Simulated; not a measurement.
`B[SiH](F)F` + `[OH][Zn][SH]` → `[BH2][Zn][OH]` + `F[SiH](F)S`  (redistribution)

Program: an electronic-structure code. Geometries: PBE0-D4/def2-TZVP. ΔE: electronic, gas phase. CBS: MP2 limit from def2 TZ/QZ plus the TZ coupled-cluster correction, frozen cores. DFT in def2-TZVPP. B3LYP here is the variant with VWN-RPA as its local correlation; programs differ in this. HSE06 is defined as in plane-wave codes. Scalar relativity is left out up to krypton. One conformer a species, not always the lowest.

`B[SiH](F)F`:

```xyz
7

B    -0.300   -0.724    0.939
Si    0.203    0.452   -0.615
F    -1.085    1.081   -1.311
F     1.098    1.685   -0.147
H     0.438   -0.864    1.866
H    -1.316   -1.351    0.929
H     0.963   -0.280   -1.660
```

`[OH][Zn][SH]`:

```xyz
5

O    -1.038   -1.198   -1.006
Zn    0.112   -0.075   -0.260
S     1.611    1.190    0.620
H    -1.895   -0.830   -1.228
H     1.210    0.912    1.874
```

`[BH2][Zn][OH]`:

Cartesian coordinates in Å:
```
B -0.840 -1.125 -0.491
Zn 0.201 0.483 0.200
O 1.007 1.948 0.820
H -0.296 -2.132 -0.840
H -2.035 -1.118 -0.574
H 1.963 1.944 0.885
```

`F[SiH](F)S`:

Z-matrix (Å, degrees):
```
Si
F 1 1.585
S 1 2.104 2 111.3
F 1 1.585 2 105.3 3 120.8
H 1 1.470 2 109.7 3 -121.2
H 3 1.346 1 93.3 2 58.6
```

```
             level  ΔE (kJ/mol)  difference from CCSD(T)/CBS
       LDA (SPW92)         -4.9                        -17.1
            PBE-D4         -0.6                        -12.8
         revPBE-D4         -1.3                        -13.5
           BLYP-D4         -0.6                        -12.8
         r2SCAN-D4          1.0                        -11.2
            B97M-V          3.0                         -9.2
           PBE0-D4          6.7                         -5.5
          B3LYP-D4          5.2                         -7.0
        r2SCANh-D4          3.5                         -8.7
        r2SCAN0-D4          6.8                         -5.4
          HSE06-D4          7.1                         -5.1
          BHLYP-D4         13.0                          0.8
      CAM-B3LYP-D4          6.7                         -5.5
           ωB97X-V          8.7                         -3.5
           ωB97M-V          1.2                        -11.0
            B2PLYP          7.1                         -5.1
          PBE-QIDH          9.9                         -2.3
               PBE          0.6                        -11.6
            revPBE          2.4                         -9.8
            r2SCAN          1.2                        -11.0
              PBE0          7.7                         -4.5
             B3LYP          7.3                         -4.9
           r2SCANh          3.7                         -8.5
           r2SCAN0          7.1                         -5.1
             HSE06          8.0                         -4.2
         CAM-B3LYP          7.6                         -4.6
           LC-ωPBE          8.3                         -3.9
RPA@PBE/def2-TZVPP          7.9                         -4.3
       HF/def2-SVP         29.6                         17.4
      MP2/def2-SVP          6.5                         -5.7
     CCSD/def2-SVP         11.1                         -1.1
  CCSD(T)/def2-SVP          8.2                         -4.0
     HF/def2-TZVPP         29.6                         17.4
    MP2/def2-TZVPP          4.2                         -8.0
   CCSD/def2-TZVPP         11.5                         -0.7
CCSD(T)/def2-TZVPP          8.3                         -3.9
     HF/def2-QZVPP         31.7                         19.5
SCS-MP2/def2-QZVPP         11.2                         -1.0
     MP2/CBS(def2)          8.2                         -4.0
    CCSD/CBS(def2)         15.4                          3.2
       CCSD(T)/CBS         12.2                            0
```

Largest T1 diagnostic among the species: 0.017.

Leaving LDA and LC-ωPBE aside and taking each functional with its dispersion term where it has one, the values spread over 14.3 kJ/mol, from revPBE-D4 to BHLYP-D4. LDA lies −5.5 kJ/mol from PBE without D4. At CCSD(T), def2-SVP lies −4.0 kJ/mol from the extrapolated value and def2-TZVPP −3.9 kJ/mol. In def2-TZVPP, CCSD(T) changes the Hartree–Fock value by −21.3 kJ/mol (the triples alone add −3.2 kJ/mol) and MP2 by −25.3 kJ/mol.

Wall times of runs on species here (5 to 7 atoms): revPBE-D4/def2-TZVPP single point (4 runs), 1.4 to 1.9 s each; LC-wPBE/def2-TZVPP single point (3 runs), 2.1 to 2.2 s each; CAM-B3LYP-D4/def2-TZVPP single point (4 runs), 2.5 to 2.8 s each; r2SCANh-D4/def2-TZVPP single point (4 runs), 3.6 to 4.4 s each; wB97M-V/def2-TZVPP single point (4 runs), 7 to 10 s each; PBE0-D4/def2-TZVP vibrational analysis (4 runs), 43 to 78 s each. They ran on 2 threads of AMD EPYC 7R13 or Arm Neoverse V1 (where recorded). Some hosts were shared, so the times are rough. The program was a development build.
